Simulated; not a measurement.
Reaction (ligand exchange at the Sn–C bond): `C[O][Sn]([F])([F])[c]1ccccc1` + NH₃ → `C[O][Sn]([NH2])([F])[F]` + `c1ccccc1`

Calculated with an electronic-structure code (gas phase, PBE0-D4/def2-TZVP geometries, no zero-point term in ΔE). CCSD(T)/CBS adds triple-zeta CCSD(T) − MP2 to the extrapolated MP2 energy (def2 sets, frozen cores). This one scheme is used for every species. DFT in def2-TZVPP. B3LYP here is the variant with VWN-RPA as its local correlation; programs differ in this. def2 core potentials past Kr. For Sn outer-core shells are correlated without core-valence functions, which leaves a few kJ/mol of doubt a bond. One conformer a species, not always the lowest.

```csv
level,ΔE (kJ/mol),difference from CCSD(T)/CBS
LDA (SPW92),-3.0,-0.9
PBE-D4,-0.5,1.6
BLYP-D4,-0.8,1.3
r2SCANh-D4,-5.7,-3.6
BHLYP-D4,-4.5,-2.4
PBE-QIDH,-4.3,-2.2
PBE0,-8.2,-6.1
B3LYP,-12.1,-10.0
r2SCANh,-8.4,-6.3
MP2/def2-SVP,0.5,2.6
MP2/def2-TZVPP,4.2,6.3
SCS-MP2/def2-TZVPP,-0.8,1.3
CCSD/def2-TZVPP,-3.5,-1.4
HF/def2-QZVPP,-21.8,-19.7
HF/CBS(def2),-21.9,-19.8
MP2/CBS(def2),2.2,4.3
CCSD(T)/CBS,-2.1,0
```

Largest T1 diagnostic among the species: 0.014.

The D4 term adds +9.7 kJ/mol with B3LYP and +6.1 kJ/mol with PBE0; it sums over pairs of atoms, weighted by their polarisabilities, and B3LYP, whose exchange is more repulsive, gets the larger term. In def2-TZVPP, CCSD(T) changes the Hartree–Fock value by +20.7 kJ/mol (the triples alone add +3.4 kJ/mol) and MP2 changes it by +25.0 kJ/mol.

CCSD(T)/CBS has its own doubt, a few kJ/mol and more with outer-core shells, so smaller differences from it don't rank the levels.

Wall-clock times of runs on species here (4 to 19 atoms): BLYP-D4/def2-TZVPP single point (4 runs), 0.46 to 3.6 s each on 2 to 4 threads, plus one NVIDIA H100 GPU for one of the runs; CCSD(T)/def2-TZVPP single point (4 runs), 1.6 s to 5.5 min each on 2 to 4 threads, plus one NVIDIA H100 GPU for 2 of the runs. They ran on AMD EPYC 7R13 or Arm Neoverse V1 (where recorded). Some hosts and some GPUs were shared, so the times are rough. The program was a development build.
